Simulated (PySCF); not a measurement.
# 19F chemical shifts

- shielding tensors at PBE0/pcSseg-1 (GIAO)
- GFN2-xTB geometry
- run in PySCF 2.14.0 with density-fitted response routines
- fast rotation and ring inversion assumed for equivalent nuclei, no relativistic terms, no solvent, one computed conformer

Shieldings were converted by a linear fit to measured shifts: 19F: δ = 146.13 − 0.903σ +14.6 on sp3 carbon (rms 6.0 ppm, 223 shifts, 7.0 ppm with the 5 outliers that the fit left out vs CFCl3, solution or neat liquid). Occasional misses reach two or three times the rms, and more in compound classes unlike the fitted ones.

Task: Give the 19F shifts of `C/C(C#CC#N)=C\C(F)(F)F`, `CO/C(F)=C(\F)C(=O)Cl`, `CN[SiH2][C@H](F)C[SiH3]`, `FC(F)=C(F)C1=C(F)C1`, `C=C(/C=C\F)C(=C)CCF`, `FC(F)=C(F)c1ccccn1`.

Result: 
```json
{"compound": "C/C(C#CC#N)=C\\C(F)(F)F", "environment": "fluorine of a CF3 group (×3)", "δ (ppm)": "-57.8"}
{"compound": "[CH3:1][O:2]/[C:3]([F:4])=[C:5](\\[F:6])[C:7](=[O:8])[Cl:9]", "environment": "F4: vinylic fluorine", "δ (ppm)": "-96.9"}
{"compound": "[CH3:1][O:2]/[C:3]([F:4])=[C:5](\\[F:6])[C:7](=[O:8])[Cl:9]", "environment": "F6: vinylic fluorine", "δ (ppm)": "-182.5"}
{"compound": "CN[SiH2][C@H](F)C[SiH3]", "environment": "fluorine on an sp3 carbon", "δ (ppm)": "-211.6"}
{"compound": "[F:1][C:2]([F:3])=[C:4]([F:5])[C:6]1=[C:7]([F:8])[CH2:9]1", "environment": "F1: vinylic fluorine", "δ (ppm)": "-96.1"}
{"compound": "[F:1][C:2]([F:3])=[C:4]([F:5])[C:6]1=[C:7]([F:8])[CH2:9]1", "environment": "F3: vinylic fluorine", "δ (ppm)": "-114.3"}
{"compound": "[F:1][C:2]([F:3])=[C:4]([F:5])[C:6]1=[C:7]([F:8])[CH2:9]1", "environment": "F8: vinylic fluorine", "δ (ppm)": "-137.1"}
{"compound": "[F:1][C:2]([F:3])=[C:4]([F:5])[C:6]1=[C:7]([F:8])[CH2:9]1", "environment": "F5: vinylic fluorine", "δ (ppm)": "-184.8"}
{"compound": "[CH2:1]=[C:2](/[CH:3]=[CH:4]\\[F:5])[C:6](=[CH2:7])[CH2:8][CH2:9][F:10]", "environment": "F5: vinylic fluorine", "δ (ppm)": "-103.1"}
{"compound": "[CH2:1]=[C:2](/[CH:3]=[CH:4]\\[F:5])[C:6](=[CH2:7])[CH2:8][CH2:9][F:10]", "environment": "F10: fluorine on an sp3 carbon", "δ (ppm)": "-211.5"}
{"compound": "[F:1][C:2]([F:3])=[C:4]([F:5])[c:6]1[cH:7][cH:8][cH:9][cH:10][n:11]1", "environment": "F1: vinylic fluorine", "δ (ppm)": "-90.6"}
{"compound": "[F:1][C:2]([F:3])=[C:4]([F:5])[c:6]1[cH:7][cH:8][cH:9][cH:10][n:11]1", "environment": "F3: vinylic fluorine", "δ (ppm)": "-95.0"}
{"compound": "[F:1][C:2]([F:3])=[C:4]([F:5])[c:6]1[cH:7][cH:8][cH:9][cH:10][n:11]1", "environment": "F5: vinylic fluorine", "δ (ppm)": "-195.5"}
```

Time and hardware: 6 timed runs behind this (PBE0/pcSseg-1 NMR shielding; inputs of 11 to 20 atoms) needed 13 s to 3.6 min of wall time each (median 38 s), on one thread of various AMD EPYC, Arm Neoverse and Intel Xeon processors (where recorded). Some hosts were shared with other jobs, which can slow a run.
